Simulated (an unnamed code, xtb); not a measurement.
PBE-D3(BJ) against PBE0-D3(BJ) for In(CH3)2(OH), multiplicity 1. Each level is taken at its own relaxed geometries (xtb for GFN2-xTB; the unnamed code for the rest; where no basis is named, def2-TZVP with def2 ECPs; DFT functionals carry a dispersion term only where D3 is named).

The structure compared is the lowest at PBE0-D3(BJ) among those that both levels reach and that pass the checks made (modes over 15 cm⁻¹, clear bonding, no singlet with degenerate open orbitals and, where defined, T1 under 0.022 for singlets or 0.03 for open shells and <S²> within 0.1 of the pure value). Its geometry at PBE-D3(BJ):

```xyz
11

In     0.2173     0.0000    -0.0651
C     -0.5778     0.0000     1.9519
H     -1.6742     0.0000     1.9499
H     -0.2152    -0.8917     2.4800
H     -0.2153     0.8917     2.4800
C     -0.5161     0.0000    -2.0927
H      0.3473     0.0000    -2.7683
H     -1.1299    -0.8910    -2.2771
H     -1.1299     0.8910    -2.2771
O      2.2520     0.0000    -0.1357
H      2.6419    -0.0001     0.7543
```
Charge 0, spin multiplicity 1.

```
quantity                               GFN2-xTB  PBE-D3(BJ)  PBE0-D3(BJ)
-------------------------------------  --------  ----------  -----------
mean C–H bond (Å)                         1.087       1.097          ___
mean C–In bond (Å)                        2.236       2.162          ___
mean O–H bond (Å)                         0.955       0.972          ___
mean O–In bond (Å)                        1.965       2.036          ___
highest mode (cm⁻¹)                        3670        3724          ___
harmonic zero-point energy (kcal/mol)     49.68       51.03          ___
```

Problem. Estimate the withheld PBE0-D3(BJ) values from the levels shown.

Solution. 
- mean C–H bond (Å), PBE0-D3(BJ): 1.091
- mean C–In bond (Å), PBE0-D3(BJ): 2.142
- mean O–H bond (Å), PBE0-D3(BJ): 0.959
- mean O–In bond (Å), PBE0-D3(BJ): 2.007
- highest mode (cm⁻¹), PBE0-D3(BJ): 3899
- harmonic zero-point energy (kcal/mol), PBE0-D3(BJ): 52.59

PBE-D3(BJ) − PBE0-D3(BJ): mean C–H bond (Å) +0.007; mean C–In bond (Å) +0.020; mean O–H bond (Å) +0.013; mean O–In bond (Å) +0.028; highest mode (cm⁻¹) -175; harmonic zero-point energy (kcal/mol) -1.56.

The ab initio and DFT runs are restricted. Only some starts were tried; other isomers or loose complexes may lie lower. Modes are matched by rank, not by symmetry. 

PBE0-D3(BJ) is itself an approximate functional, so these are differences between two approximations. Differences are taken before rounding.
Bonds are judged by distance (1.2 times the sum of covalent radii, 1.32 for bridging hydrogen, 1.5 where pieces are held stiffly; atoms across a flat four-ring of two O, N, S or halogen bridges, and doubly bridged s-block atoms, are not joined).
